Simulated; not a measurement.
Values are calculated unless marked as measured or tabulated.
Bk28+, configuration [Xe] 4f14 5d1. Code: a radial shooting solver on a logarithmic mesh with Libxc functionals. Model: scalar-relativistic Kohn-Sham, MS2 meta-GGA, spin-polarised, spherical densities, finite nucleus; open shells are filled with parallel spins first (spin-orbit coupling, left out, can overturn this in heavy ions); meta-GGA in the generalised Kohn-Sham scheme; Fermi nuclear charge, rms radius 5.82 fm (estimated from 0.836 A^(1/3) + 0.57 fm).

Local quantities along the radius. ELF = 1/(1 + alpha^2) is the electron localisation function; alpha = (tau - tau_W)/tau_unif compares the Pauli kinetic energy density with that of the uniform gas (summed over spins). tau is taken from the large components.

```
   r/bohr * ELF (the largest magnitude, 0.999, reaches the edge; | marks zero)
 0.001298 |                                                      *
  0.00169 |                                                      *
   0.0022 |                                                      *
 0.002865 |                                                      *
 0.003731 |                                                      *
 0.004858 |                                                     *
 0.006326 |                                                    *
 0.008237 |                                                 *
  0.01073 |                                       *
  0.01397 |                       *
  0.01819 |                 *
  0.02368 |                         *
  0.03083 |                                     *
  0.04015 |                                        *
  0.05228 |                              *
  0.06808 |                  *
  0.08864 |                           *
   0.1154 |                                      *
   0.1503 |                            *
   0.1957 |                 *
   0.2548 |                                  *
   0.3318 |                                     *
   0.4321 |                     *
   0.5626 |                        *
   0.7326 |                                      *
    0.954 |                       *
    1.242 |*
    1.617 *
```

On this mesh the ELF has minima near r = 0.018, 0.068, 0.20, 0.50 bohr, which separate the shells, and maxima near 0.040 (0.74), 0.12 (0.71), 0.29 (0.71), 0.73 (0.70).

The calculation behind this took 0.23 s of wall time on one thread (processor not recorded).
